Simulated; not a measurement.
Species: Ce III. Configuration: [Xe] 4f2.

All-electron calculation, Dirac Kohn-Sham, PBE, spin-unpolarised, spherical densities, finite nucleus; open shells are shared between the two j in proportion to 2j + 1; Fermi nuclear charge, rms radius 4.8771 fm. Program: a radial shooting solver on a logarithmic mesh with Libxc functionals.

Energy parts (eV):
part                      energy
total                 -241206.67
kinetic                258752.31
electron-nucleus      -587131.68
Hartree                 92889.61
exchange-correlation    -5716.91

Orbitals (lengths in bohr, moments of r in powers of bohr; <r^-3> diverges for s and p1/2):
orbital	occ.	eigenvalue (eV)	<r^-3>
1s1/2	2	-40237.94	-
2s1/2	2	-6445.070	-
2p1/2	2	-6085.771	-
2p3/2	4	-5639.132	7087
3s1/2	2	-1391.539	-
3p1/2	2	-1239.329	-
3p3/2	4	-1151.531	1431
3d3/2	4	-885.3930	234.6
3d5/2	6	-866.5321	213.4
4s1/2	2	-286.0789	-
4p1/2	2	-229.6252	-
4p3/2	4	-210.9032	306.0
4d3/2	4	-118.3383	41.37
4d5/2	6	-115.0821	37.25
5s1/2	2	-49.9695	-
5p1/2	2	-35.0106	-
5p3/2	4	-32.4295	41.83
4f5/2	0.857143	-13.1060	3.796
4f7/2	1.14286	-12.8167	3.676

The highest occupied level is 4f7/2 at -12.817 eV. The density falls to 0.001 e/bohr^3 at r = 3.68 bohr.

The run behind this took 0.15 s of wall time on one thread (processor not recorded).
